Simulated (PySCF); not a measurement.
Geometry:
```tsv
atom	x (Å)	y (Å)	z (Å)
In1	0.015	-0.024	-1.962
Sb2	0.029	0.159	1.093
C3	1.017	1.638	2.311
C4	-1.881	0.196	2.088
C5	0.819	-1.592	2.066
H6	0.886	1.396	3.375
H7	0.590	2.629	2.104
H8	2.088	1.656	2.067
H9	-2.405	1.130	1.840
H10	-2.486	-0.653	1.739
H11	-1.743	0.129	3.176
H12	0.272	-2.477	1.713
H13	1.881	-1.706	1.807
H14	0.712	-1.503	3.157
C15	2.166	-0.326	-2.210
H16	2.400	-0.500	-3.273
H17	2.510	-1.205	-1.644
H18	2.743	0.552	-1.880
C19	-0.885	1.914	-2.417
H20	-0.957	2.050	-3.508
H21	-0.281	2.743	-2.016
H22	-1.901	1.986	-2.001
C23	-1.262	-1.806	-1.912
H24	-2.241	-1.592	-1.457
H25	-0.785	-2.625	-1.351
H26	-1.442	-2.166	-2.937
```

Geometry: PBE0-D3(BJ)/def2-SVP; GIAO shifts from PySCF, gas phase, scalar relativity only through the core potential, averaged over equivalent atoms.

At PBE0/pcSseg-1 (def2-TZVP on In, def2-TZVP on Sb) (292 basis functions, 120 s wall time on 1 thread of an Arm Neoverse V2, shared host):
```json
{"atoms": "C3/C4/C5", "δ (ppm)": "4.1"}
{"atoms": "C15/C19/C23", "δ (ppm)": "-10.5"}
{"atoms": "H6/H7/H8/H9/H10/H11/H12/H13/H14", "δ (ppm)": "0.69"}
{"atoms": "H16/H17/H18/H20/H21/H22/H24/H25/H26", "δ (ppm)": "-0.29"}
```

δ = σ(ref) − σ, references computed at the same level: ¹³C (184.41 ppm) and ¹H (31.27 ppm) vs TMS.

Q: What do these become at KT2/pcSseg-1 (def2-TZVP on In, def2-TZVP on Sb)?

A: 
| atoms | δ at KT2/pcSseg-1 (def2-TZVP on In, def2-TZVP on Sb) | change |
| --- | --- | --- |
| C3/C4/C5 | 5.5 | +1.4 |
| C15/C19/C23 | -8.3 | +2.2 |
| H6/H7/H8/H9/H10/H11/H12/H13/H14 | 0.75 | +0.06 |
| H16/H17/H18/H20/H21/H22/H24/H25/H26 | -0.17 | +0.12 |

Scale: TMS for ¹³C (183.22 ppm) and ¹H (31.18 ppm) (reference shieldings calculated alike).

The largest change is at C15/C19/C23 (carbon bonded to In, 3 H). Cost: 292 basis functions, 120 s wall time on 1 thread of an Arm Neoverse V2, shared host.

In, Sb is described by an effective core potential, so it has no shielding of its own here; spin–orbit effects on the atoms bonded to it, which can be large, are absent, and the values of these neighbours are rough.
